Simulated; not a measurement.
Exchange energies: the exact (Fock) value of the Kohn-Sham orbitals and density-functional approximations, as 100 (|E| - |E exact|)/|E exact|, negative where the magnitude is too small. Species: Sc3+ [Ar]; Ar3+ [Ne] 3s2 3p3. All-electron calculation, non-relativistic Kohn-Sham, r2SCAN, spin-polarised, spherical densities, point nucleus; meta-GGA in the generalised Kohn-Sham scheme. Program: a radial shooting solver on a logarithmic mesh with Libxc functionals. Every spin shell is full or empty, so the densities are truly spherical. Functionals are evaluated on that one density, not self-consistently.

\begin{tabular}{lrr}
functional & Sc3+ & Ar3+ \\ \hline
exact (hartree) & -37.3294 & -29.0395 \\
LDA & -7.39 & -7.82 \\
B88 & -0.05 & -0.05 \\
PBE & -0.59 & -0.59 \\
RPBE & -0.12 & -0.04 \\
PW91 & -0.16 & -0.17 \\
OPTX & +0.16 & +0.08 \\
WC & -1.49 & -1.60 \\
SOGGA & -3.35 & -3.51 \\
APBE & +0.47 & +0.53 \\
Tao-Mo & -0.30 & -0.21 \\
\end{tabular}

Time and hardware: of two timed runs behind this, the shorter needed 0.13 s of wall time and the longer 0.14 s, on one thread (processor not recorded).
